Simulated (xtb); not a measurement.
Intended: C5H9O2, charge +1, singlet, at a GFN2-xTB geometry, xtb with GFN2-xTB.

The xtb input:
```
$ xtb mol.xyz --gfn 2 --chrg 1 --uhf 0 --json

# file mol.xyz
17

C     2.64458062   -0.07007123   -0.50424723
C     1.27771519   -0.51430764   -0.10971693
O     0.97500393   -1.63455360    0.19351909
C     0.26308705    0.61217752   -0.12236214
C    -1.02131824    0.41375702    0.10047826
C    -1.78790725   -0.79679226    0.40481506
O    -1.94310342    1.60821276   -0.01702034
H     3.00870030    0.68375893    0.19237984
H     2.62323352    0.37501649   -1.49781951
H     3.32287322   -0.91875363   -0.50205637
H     0.66189802    1.59041510   -0.34740887
H    -2.57226957   -0.95889696   -0.33442828
H    -2.24194258   -0.74717110    1.39512987
H    -1.10457305   -1.64787516    0.38781835
H    -1.48532732    2.46578543    0.11264879
H    -2.72474057    1.49986742    0.56794391
```

Output, abridged:

```
########################################################################
[ERROR] Program stopped due to fatal error
-2- reading geometry input 'mol.xyz' failed
-1- Error: Atom number missmatch in xyz file
 --> mol.xyz:1:1-2
  |
1 | 17
  | ^^ found 16 atoms in input
  |
########################################################################
```

### Question
Find the mistake and give the fix.

### Answer
The first line of the XYZ file counts one atom too many. The program stops before any SCF cycle: `-1- Error: Atom number missmatch in xyz file`. Mend: give the true count.
```diff
 # file mol.xyz
-17
+16
```
The mended run converges to -22.91425 Eh.
